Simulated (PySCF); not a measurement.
Method: ωB97X-D3(BJ)/def2-TZVP // B3LYP-D3(BJ)/def2-TZVP (PySCF).

```python
import json, numpy as np
from pyscf import gto, dft
from fastk import lowrank_exchange
atoms = """
F     -0.563305    -0.620367    -1.069752
C     -0.077302     0.005674    -0.001594
F     -0.444549     1.283002    -0.053127
F     -0.602251    -0.544442     1.089685
Cl     1.687406    -0.123866     0.034788
"""
def scf(charge, spin, dm0=None):
    mol = gto.M(atom=atoms, basis='def2-tzvp', ecp={}, charge=charge, spin=spin, verbose=4, max_memory=5040)
    mf = dft.KS(mol, xc='wb97x-d3bj').density_fit(auxbasis="def2-universal-jkfit")
    mf.grids.level = 3
    mf.conv_tol = 1e-8
    mf.max_cycle = 60
    mf.kernel(dm0)
    if not mf.converged:
        mf = mf.newton().run(mf.mo_coeff, mf.mo_occ).undo_soscf()
    return mf
mf = scf(0, 0)
lowrank_exchange(mf)  # same exchange matrices as the stock routine, built faster for response steps
e, occ = np.ravel(mf.mo_energy), np.ravel(mf.mo_occ)
ev = 27.211386245988
occupied, empty = np.sort(e[occ > 0]) * ev, np.sort(e[occ == 0]) * ev
print("highest occupied levels (eV):", np.round(occupied[-6:], 3))
print("lowest empty levels (eV):", np.round(empty[:6], 3))
res = dict(converged=bool(mf.converged), energy=mf.e_tot, dispersion=float(mf.get_dispersion()) if mf.do_disp() else 0.0, nlc=bool(mf.do_nlc()), nao=mf.mol.nao, cycles=mf.cycles,
           occupied=occupied[-8:].tolist(), empty=empty[:8].tolist(), dipole=mf.dip_moment().tolist(), s2=float(mf.spin_square()[0]),
           mulliken=mf.mulliken_pop(verbose=3)[1].tolist(), meta_lowdin=mf.mulliken_meta(verbose=3)[1].tolist())
mf.grids = dft.gen_grid.Grids(mf.mol).set(level=1).build()  # coarser grid for the response steps
for singlet, n in ((True, 6), (False, 3)):
    td = mf.TDA(); td.singlet = singlet; td.nstates = n; td.conv_tol = 1e-4; td.kernel(); td.analyze(verbose=3)
    res["singlets" if singlet else "triplets"] = dict(e=(td.e * ev).tolist(), converged=np.ravel(td.converged).tolist(), f=td.oscillator_strength().tolist() if singlet else None)
dm = mf.make_rdm1()
res["vertical"] = []
for charge, spin in [(1, 1)]:
    ion = scf(charge, spin, np.array([dm / 2, dm / 2]) if dm.ndim == 2 else dm.sum(0))
    res["vertical"].append(dict(charge=charge, spin=spin, energy=ion.e_tot, converged=bool(ion.converged), s2=float(ion.spin_square()[0]), homo=float(np.ravel(ion.mo_energy)[np.ravel(ion.mo_occ) > 0].max() * ev)))
json.dump(res, open("result.json", "w"))
```

Output (fastk is a local helper that only speeds up exchange builds; the second block of atomic charges is the meta-Löwdin one):

```
nuclear repulsion = 249.48706380787
number of shells = 57
number of NR pGTOs = 247
number of NR cGTOs = 161
basis = def2-tzvp
ecp = {}

******** <class 'pyscf.df.df_jk.DFRKS'> ********
method = DFRKS
initial guess = minao
damping factor = 0
level_shift factor = 0
DIIS = <class 'pyscf.scf.diis.CDIIS'>
diis_start_cycle = 1
diis_space = 8
diis_damp = 0
SCF conv_tol = 1e-08
SCF conv_tol_grad = None
SCF max_cycles = 60
direct_scf = False
XC library pyscf.dft.libxc version 7.1.2
    S. Lehtola, C. Steigemann, M. J. T. Oliveira, and M. A. L. Marques,  SoftwareX 7, 1–5 (2018)
XC functionals = wb97x-d3bj
    N. Mardirossian and M. Head-Gordon,  Phys. Chem. Chem. Phys. 16, 9904–9924 (2014)
radial grids:
    Treutler-Ahlrichs [JCP 102, 346 (1995); DOI:10.1063/1.469408] (M4) radial grids

becke partition: Becke, JCP 88, 2547 (1988); DOI:10.1063/1.454033
grids dens level: 3
symmetrized grids: False
small_rho_cutoff = 0
Initial guess from minao.
tot grids = 75784
******** <class 'pyscf.df.df.DF'> ********
auxbasis = def2-universal-jkfit
Create RSH-DF object <pyscf.df.df.DF object at 0xfc1f2daec10> for omega=0.3
******** <class 'pyscf.df.df.DF'> ********
auxbasis = auxmol.basis = def2-universal-jkfit
Calc dispersion correction with DFTD3.
Parameters: xc=wb97x, version=d3bj, atm=False
init E= -798.749773778111
  HOMO = -0.428379884173291  LUMO = 0.0580744419385226  gap/eV = 13.23710
cycle= 1 E= -797.815248213877  delta_E= 0.935  |g|= 1.08  |ddm|= 1.84
  HOMO = -0.473270408903358  LUMO = -0.034843291793571  gap/eV = 11.93021
cycle= 2 E= -797.780146999116  delta_E= 0.0351  |g|=  1.3  |ddm|= 1.04
  HOMO = -0.464545756914068  LUMO = 0.0727648717453491  gap/eV = 14.62097
cycle= 3 E= -798.035000296861  delta_E= -0.255  |g|= 0.0516  |ddm|= 0.498
  HOMO = -0.465464010085386  LUMO = 0.0843208858586166  gap/eV = 14.96041
cycle= 4 E= -798.035492635096  delta_E= -0.000492  |g|= 0.0261  |ddm|= 0.0431
  HOMO = -0.464326725583519  LUMO = 0.0847569167347828  gap/eV = 14.94133
cycle= 5 E= -798.035615508407  delta_E= -0.000123  |g|= 0.00565  |ddm|= 0.0187
  HOMO = -0.46500545796918  LUMO = 0.0847608894698837  gap/eV = 14.95990
cycle= 6 E= -798.035625885034  delta_E= -1.04e-05  |g|= 0.00124  |ddm|= 0.00608
  HOMO = -0.46490751286317  LUMO = 0.0847428488822359  gap/eV = 14.95675
cycle= 7 E= -798.035626849041  delta_E= -9.64e-07  |g|= 0.000291  |ddm|= 0.00223
  HOMO = -0.464975191458017  LUMO = 0.0846956983606262  gap/eV = 14.95731
cycle= 8 E= -798.035626898329  delta_E= -4.93e-08  |g|= 6.36e-05  |ddm|= 0.000531
  HOMO = -0.464966036053842  LUMO = 0.0847108742916092  gap/eV = 14.95747
cycle= 9 E= -798.035626900523  delta_E= -2.19e-09  |g|= 1.28e-05  |ddm|= 0.000123
  HOMO = -0.464967907023848  LUMO = 0.0847092424958333  gap/eV = 14.95748
Extra cycle  E= -798.035626900588  delta_E= -6.53e-11  |g|= 5.81e-06  |ddm|= 1.9e-05
converged SCF energy = -798.035626900588
highest occupied levels (eV): [-15.892 -15.892 -15.181 -14.567 -12.652 -12.652]
lowest empty levels (eV): [2.305 5.006 5.513 5.513 6.686 8.527]
Calc dispersion correction with DFTD3.
Parameters: xc=wb97x, version=d3bj, atm=False
Dipole moment(X, Y, Z, Debye):  0.38684, -0.02840,  0.00797
 ** Mulliken atomic charges  **
charge of    0F =     -0.12757
charge of    1C =      0.42102
charge of    2F =     -0.12755
charge of    3F =     -0.12756
charge of    4Cl =     -0.03833
 ** Mulliken atomic charges  **
charge of    0F =     -0.24766
charge of    1C =      0.78862
charge of    2F =     -0.24766
charge of    3F =     -0.24766
charge of    4Cl =     -0.04565
tot grids = 27400

******** <class 'pyscf.tdscf.rks.TDA'> for <class 'pyscf.df.df_jk.DFRKS'> ********
nstates = 6 singlet
deg_eia_thresh = 1.000e-03
wfnsym = None
conv_tol = 0.0001
eigh lindep = 1e-12
eigh level_shift = 0
eigh max_cycle = 100

Excitation energies (eV)
[ 8.08225677  8.08226814 11.08811473 11.4564496  11.78577654 11.8662221 ]

** Singlet excitation energies and oscillator strengths **
Excited State   1:      8.08226 eV    153.40 nm  f=0.0001
Excited State   2:      8.08227 eV    153.40 nm  f=0.0001
Excited State   3:     11.08811 eV    111.82 nm  f=0.1412
Excited State   4:     11.45645 eV    108.22 nm  f=0.0000
Excited State   5:     11.78578 eV    105.20 nm  f=0.0000
Excited State   6:     11.86622 eV    104.48 nm  f=0.0004

******** <class 'pyscf.tdscf.rks.TDA'> for <class 'pyscf.df.df_jk.DFRKS'> ********
nstates = 3 triplet
deg_eia_thresh = 1.000e-03
wfnsym = None
conv_tol = 0.0001
eigh lindep = 1e-12
eigh level_shift = 0
eigh max_cycle = 100

Excitation energies (eV)
[7.08350725 7.08352056 9.14684196]

** Triplet excitation energies and oscillator strengths **
Excited State   1:      7.08351 eV    175.03 nm  f=0.0000
Excited State   2:      7.08352 eV    175.03 nm  f=0.0000
Excited State   3:      9.14684 eV    135.55 nm  f=0.0000

nuclear repulsion = 249.48706380787
number of shells = 57
number of NR pGTOs = 247
number of NR cGTOs = 161
basis = def2-tzvp
ecp = {}

******** <class 'pyscf.df.df_jk.DFUKS'> ********
method = DFUKS
initial guess = minao
damping factor = 0
level_shift factor = 0
DIIS = <class 'pyscf.scf.diis.CDIIS'>
diis_start_cycle = 1
diis_space = 8
diis_damp = 0
SCF conv_tol = 1e-08
SCF conv_tol_grad = None
SCF max_cycles = 60
direct_scf = False
number electrons alpha = 25  beta = 24
XC library pyscf.dft.libxc version 7.1.2
    S. Lehtola, C. Steigemann, M. J. T. Oliveira, and M. A. L. Marques,  SoftwareX 7, 1–5 (2018)
XC functionals = wb97x-d3bj
    N. Mardirossian and M. Head-Gordon,  Phys. Chem. Chem. Phys. 16, 9904–9924 (2014)
radial grids:
    Treutler-Ahlrichs [JCP 102, 346 (1995); DOI:10.1063/1.469408] (M4) radial grids

becke partition: Becke, JCP 88, 2547 (1988); DOI:10.1063/1.454033
grids dens level: 3
symmetrized grids: False
small_rho_cutoff = 0
tot grids = 75784
******** <class 'pyscf.df.df.DF'> ********
auxbasis = def2-universal-jkfit
Create RSH-DF object <pyscf.df.df.DF object at 0xfc1c81aa5d0> for omega=0.3
******** <class 'pyscf.df.df.DF'> ********
auxbasis = auxmol.basis = def2-universal-jkfit
Calc dispersion correction with DFTD3.
Parameters: xc=wb97x, version=d3bj, atm=False
init E= -798.035626900588
  alpha nocc = 25  HOMO = -0.464967168103353  LUMO = 0.0847100451471547

WARN: beta  nocc = 24  HOMO -0.464967433805039 >= LUMO -0.464967168103353

WARN: HOMO -0.464967168103353 >= LUMO -0.464967168103353

cycle= 1 E= -797.499410812487  delta_E= 0.536  |g|= 0.299  |ddm|= 0.575
  alpha nocc = 25  HOMO = -0.7769991453235  LUMO = -0.284622016406182
  beta  nocc = 24  HOMO = -0.775637803249503  LUMO = -0.605812877977804
  HOMO = -0.77563780325  LUMO = -0.605812877978  gap/eV = 4.62117
cycle= 2 E= -797.540821902487  delta_E= -0.0414  |g|= 0.203  |ddm|= 0.479
  alpha nocc = 25  HOMO = -0.799660895461986  LUMO = -0.221186292253584
  beta  nocc = 24  HOMO = -0.790972689766641  LUMO = -0.516257737656488
  HOMO = -0.790972689767  LUMO = -0.516257737656  gap/eV = 7.47537
cycle= 3 E= -797.553930042197  delta_E= -0.0131  |g|= 0.0547  |ddm|= 0.161
  alpha nocc = 25  HOMO = -0.785570357479371  LUMO = -0.212201880756552
  beta  nocc = 24  HOMO = -0.779183675153114  LUMO = -0.502024800234494
  HOMO = -0.779183675153  LUMO = -0.502024800234  gap/eV = 7.54188
cycle= 4 E= -797.554680008783  delta_E= -0.00075  |g|= 0.0184  |ddm|= 0.0306
  alpha nocc = 25  HOMO = -0.785974845785044  LUMO = -0.20804331906357
  beta  nocc = 24  HOMO = -0.777927002176729  LUMO = -0.496664345721527
  HOMO = -0.777927002177  LUMO = -0.496664345722  gap/eV = 7.65355
cycle= 5 E= -797.55486888742  delta_E= -0.000189  |g|= 0.00726  |ddm|= 0.0155
  alpha nocc = 25  HOMO = -0.786201264628843  LUMO = -0.209233356782519
  beta  nocc = 24  HOMO = -0.778419249768469  LUMO = -0.495938401602231
  HOMO = -0.778419249768  LUMO = -0.495938401602  gap/eV = 7.68670
cycle= 6 E= -797.554926401457  delta_E= -5.75e-05  |g|= 0.00308  |ddm|= 0.00834
  alpha nocc = 25  HOMO = -0.785545746463738  LUMO = -0.209334173763153
  beta  nocc = 24  HOMO = -0.778487887706366  LUMO = -0.495877906854105
  HOMO = -0.778487887706  LUMO = -0.495877906854  gap/eV = 7.69021
cycle= 7 E= -797.554950048527  delta_E= -2.36e-05  |g|= 0.00168  |ddm|= 0.00573
  alpha nocc = 25  HOMO = -0.785484502483556  LUMO = -0.209607987138575
  beta  nocc = 24  HOMO = -0.77879603209802  LUMO = -0.495782176677935
  HOMO = -0.778796032098  LUMO = -0.495782176678  gap/eV = 7.70120
cycle= 8 E= -797.554961250092  delta_E= -1.12e-05  |g|= 0.000965  |ddm|= 0.00517
  alpha nocc = 25  HOMO = -0.785375454402841  LUMO = -0.209740314807235
  beta  nocc = 24  HOMO = -0.778823483994221  LUMO = -0.495751040347429
  HOMO = -0.778823483994  LUMO = -0.495751040347  gap/eV = 7.70279
cycle= 9 E= -797.554963317111  delta_E= -2.07e-06  |g|= 0.000369  |ddm|= 0.00219
  alpha nocc = 25  HOMO = -0.785282419088493  LUMO = -0.209751936223796
  beta  nocc = 24  HOMO = -0.778864780284855  LUMO = -0.49577986061535
  HOMO = -0.778864780285  LUMO = -0.495779860615  gap/eV = 7.70313
cycle= 10 E= -797.554963700962  delta_E= -3.84e-07  |g|= 6.59e-05  |ddm|= 0.00126
  alpha nocc = 25  HOMO = -0.785270955861433  LUMO = -0.209740939500584
  beta  nocc = 24  HOMO = -0.778856026264371  LUMO = -0.495765256050539
  HOMO = -0.778856026264  LUMO = -0.495765256051  gap/eV = 7.70329
cycle= 11 E= -797.554963710966  delta_E= -1e-08  |g|= 3.4e-05  |ddm|= 0.00016
  alpha nocc = 25  HOMO = -0.785270105080116  LUMO = -0.209738584696574
  beta  nocc = 24  HOMO = -0.778854220772773  LUMO = -0.495762945340587
  HOMO = -0.778854220773  LUMO = -0.495762945341  gap/eV = 7.70331
cycle= 12 E= -797.554963712567  delta_E= -1.6e-09  |g|= 2.07e-05  |ddm|= 4.4e-05
  alpha nocc = 25  HOMO = -0.785268954647466  LUMO = -0.209738974080771
  beta  nocc = 24  HOMO = -0.778854784567225  LUMO = -0.4957643446917
  HOMO = -0.778854784567  LUMO = -0.495764344692  gap/eV = 7.70328
Extra cycle  E= -797.55496371328  delta_E= -7.13e-10  |g|= 1.9e-05  |ddm|= 3.02e-05
converged SCF energy = -797.55496371328  <S^2> = 0.75359084  2S+1 = 2.0035876
```

Cost: around 2.7 core-minutes (rough).
